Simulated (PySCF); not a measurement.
# Vertical ionisation of several complexes

Computed with PySCF 2.14.0, PBE, def2-SVP on the ligands and scalar-relativistic core potentials on the metal (def2; Stuttgart 1997 for actinides; CRENBL for Ra), no spin-orbit coupling, vacuum. One electron is taken off at the relaxed geometry; the lower of the one or two spin states computed is given. Charges are Mulliken's.

```tsv
compound	state	point group	M–first ligand (Å)	ionisation energy (eV)	−ε(HOMO) (eV)	state after	change of charge on M (e)	spin on M after (e)
Tl(CCH)3	singlet	D3h	2.132	9.23	6.81	doublet	0.18	-0.02
BiCl3	singlet	C3v	2.486	10.16	7.33	doublet	0.21	0.03
TaH4	doublet	D2d	1.778	7.75	4.34	singlet	0.49	0.00
ReOF3	singlet	Cs	1.695	9.96	6.38	doublet	0.50	0.94
Tl(SH)	singlet	Cs	2.628	8.45	5.18	doublet	0.52	0.25
```

Problem. What follows for compound Tl(NC), state singlet, point group C∞v, M–first ligand (Å) 2.303?

Solution. ionisation energy (eV): 9.14, −ε(HOMO) (eV): 5.56, state after: doublet, change of charge on M (e): 0.39, spin on M after (e): 0.14.

One start shape was tried for each compound. Distances are means of the shortest metal–ligand contacts. Small gap, closed shell not tested for a spin-broken solution: ReOF3. Open shells may have lower solutions than those found. Ligands: NC cyanide bound by N.

Time and hardware: 18 timed runs behind this (inputs of 3 to 10 atoms) took 0.4 to 94 s of wall time each (median 6.9 s), on 2 threads of AMD EPYC (Zen 3) or Arm Neoverse V1. The hosts were shared with other jobs, which can slow a run.
